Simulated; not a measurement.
`B[SiH](O)[SiH3]`. Total charge 0; spin multiplicity 1.

Cartesian coordinates in Å:
```
B -1.276 0.462 1.478
Si 0.460 -0.037 0.657
O 1.583 1.179 0.768
Si -0.054 -0.540 -1.595
H -1.561 1.578 1.794
H -2.116 -0.385 1.584
H 0.996 -1.308 1.236
H 2.437 1.024 0.361
H -0.824 0.555 -2.246
H 1.208 -0.733 -2.364
H -0.853 -1.794 -1.673
```

Task: What are the harmonic wavenumbers in cm⁻¹ at PBE0-D4/def2-TZVP (finite differences of forces, unscaled)? (Best estimate.)

Result: Computed: 82, 101, 155, 198, 238, 252, 395, 433, 493, 586, 657, 686, 804, 830, 862, 911, 921, 933, 946, 1160, 2160, 2199, 2216, 2223, 2585, 2676, 3919.

Task: Is this a minimum?

Result: Yes, all 27 modes are real.

Task: Give the ideal-gas thermochemistry at 298.15 K and 1 bar (rigid rotor, harmonic oscillator; point group C1, symmetry number 1).

Result: Zero-point energy 177.2 kJ/mol; H(298) − E = 201.1 kJ/mol; entropy 361.7 J/(mol·K), of which translation 165.0, rotation 111.7, vibration 85.0; G(298) − E = 93.3 kJ/mol. Modes under 100 cm⁻¹ are hindered rotations or soft bends, so the harmonic entropy is rough.

Task: And at 400, 500, 600, 800 and 1000 K?

Result: 
```json
{"T (K)": "400", "H − E (kJ/mol)": "215.1", "S (J/mol/K)": "401.8", "G − E (kJ/mol)": "54.4"}
{"T (K)": "500", "H − E (kJ/mol)": "230.7", "S (J/mol/K)": "436.6", "G − E (kJ/mol)": "12.4"}
{"T (K)": "600", "H − E (kJ/mol)": "247.8", "S (J/mol/K)": "467.7", "G − E (kJ/mol)": "-32.8"}
{"T (K)": "800", "H − E (kJ/mol)": "285.2", "S (J/mol/K)": "521.3", "G − E (kJ/mol)": "-131.9"}
{"T (K)": "1000", "H − E (kJ/mol)": "325.8", "S (J/mol/K)": "566.6", "G − E (kJ/mol)": "-240.8"}
```

Wall-clock times of runs on this molecule (11 atoms): PBE0-D4/def2-TZVP relaxation, 35 s; PBE0-D4/def2-TZVP vibrational analysis, 2.7 min. They ran on 2 threads of Arm Neoverse V2. The hosts were shared, so the times are rough. The program was a development build.
